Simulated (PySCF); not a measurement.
# Excitation energy of Po²⁺ by level of theory

Po²⁺ [Xe] 4f14 5d10 6s2 6p2 (3P) → Po²⁺ [Xe] 4f14 5d10 6s1 6p3 (5S), as a difference of total energies. Calculation: PySCF 2.14, in ANO-RCC-VTZP; the spin-free X2C one-electron Hamiltonian (Gaussian nucleus). Correlated levels: valence: [Xe] 4f14 5d10 frozen; valence and next inner shell: [Kr] 4d10 4f14 frozen. The calculations carry no spin-orbit coupling.

| method | excitation energy (eV) |
| --- | --- |
| UHF | 7.971 |
| LDA | 10.831 |
| PBE | 10.545 |
| PBE0 | 10.048 |
| r2SCAN | 9.822 |
| M06-2X | 9.565 |
| TPSSh | 10.175 |
| r2SCAN0 | 9.552 |
| MP2 (valence) | 8.659 |
| SCS-MP2 (valence) | 8.967 |
| MP2 (valence and next inner shell) | 9.847 |
| SCS-MP2 (valence and next inner shell) | 9.949 |

**Question.** How much does correlation contribute at MP2 (valence and next inner shell)?

**Answer.** 9.847 − (7.971) = 1.876 eV, measured against UHF.

Spin-orbit coupling is strong in these open shells (close to jj coupling). The scalar numbers leave it out and a first-order estimate fails, so it can dominate the gap to the real levels.
